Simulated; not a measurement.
A nudged elastic band was laid between two geometries of C₂H₈ClNSi (13 atoms, charge 0, multiplicity 1).

Theory: RKS PBE-D4/def2-SVP.

```yaml
movable_images: 5
climbing_image: yes
spring: 5.0 eV/Å²
optimiser: quadratic models (default)
start_path: through a guess of the saddle point
force_threshold: 0.05 eV/Å
iteration_limit: 60
end_points: relaxed
```

First end point:

```xyz
13
Properties=species:S:1:pos:R:3
C -1.576 -0.605 0.473
N -0.224 -0.543 1.006
C 0.823 -0.479 -0.005
Si 1.148 1.266 -0.682
Cl -0.432 1.978 -1.862
H -1.754 -1.451 -0.244
H -1.818 0.331 -0.071
H -2.301 -0.703 1.306
H -0.060 -1.353 1.614
H 1.799 -0.743 0.465
H 0.696 -1.195 -0.864
H 2.367 1.221 -1.564
H 1.353 2.240 0.440
```

Last end point:

```xyz
13
Properties=species:S:1:pos:R:3
C -1.564 -0.658 0.444
N -0.201 -0.638 0.952
C 0.824 -0.471 -0.070
Si 1.131 1.333 -0.577
Cl -0.479 2.152 -1.642
H -2.271 -0.838 1.279
H -1.754 -1.436 -0.344
H -1.821 0.322 -0.005
H -0.021 -1.500 1.478
H 1.810 -0.776 0.351
H 0.680 -1.100 -0.992
H 2.326 1.383 -1.490
H 1.361 2.192 0.632
```

Problem. What changes between the two ends?

Solution. No bond is made or broken. The dihedral H6–C1–N2–C3 goes from 56 to 177°. The two ends are copies of one structure, up to a mirror image or an exchange of like atoms.

Problem. What energy profile does the band end with?

Solution. The run converged. The highest image is number 3 of 0 to 6, 0.129 eV above the ends, which have the same energy within 2 meV. A vibrational analysis at the climbing image gives one clearly imaginary mode, 245i cm⁻¹: a first-order saddle point.

```json
{"image": "0", "path coordinate (Å)": "0.00", "energy (eV)": "0.000", "dihedral H6–C1–N2–C3 (°)": "56"}
{"image": "1", "path coordinate (Å)": "0.64", "energy (eV)": "0.017", "dihedral H6–C1–N2–C3 (°)": "69"}
{"image": "2", "path coordinate (Å)": "1.28", "energy (eV)": "0.085", "dihedral H6–C1–N2–C3 (°)": "91"}
{"image": "3", "path coordinate (Å)": "1.91", "energy (eV)": "0.129", "dihedral H6–C1–N2–C3 (°)": "116"}
{"image": "4", "path coordinate (Å)": "2.56", "energy (eV)": "0.084", "dihedral H6–C1–N2–C3 (°)": "141"}
{"image": "5", "path coordinate (Å)": "3.20", "energy (eV)": "0.018", "dihedral H6–C1–N2–C3 (°)": "163"}
{"image": "6", "path coordinate (Å)": "3.84", "energy (eV)": "0.000", "dihedral H6–C1–N2–C3 (°)": "177"}
```

Problem. What is the geometry of the highest image?

Solution. 
```xyz
13
Properties=species:S:1:pos:R:3
C -1.582 -0.640 0.433
N -0.207 -0.633 0.929
C 0.847 -0.484 -0.062
Si 1.145 1.319 -0.584
Cl -0.528 2.117 -1.560
H -2.088 -1.614 0.612
H -1.616 -0.454 -0.661
H -2.207 0.150 0.908
H -0.029 -1.451 1.516
H 1.820 -0.777 0.397
H 0.743 -1.128 -0.978
H 2.297 1.382 -1.551
H 1.425 2.177 0.615
```

Problem. What are the harmonic wavenumbers there?

Solution. 245i, 52, 125, 173, 234, 366, 497, 547, 589, 664, 691, 775, 866, 907, 935, 1076, 1095, 1188, 1221, 1243, 1368, 1389, 1409, 1425, 1448, 2149, 2180, 2828, 2933, 2979, 2994, 3038, 3487 cm⁻¹.

Run time: 2.1 min on 2 threads of Arm Neoverse V2, on a shared host, peak memory 0.16 GiB.
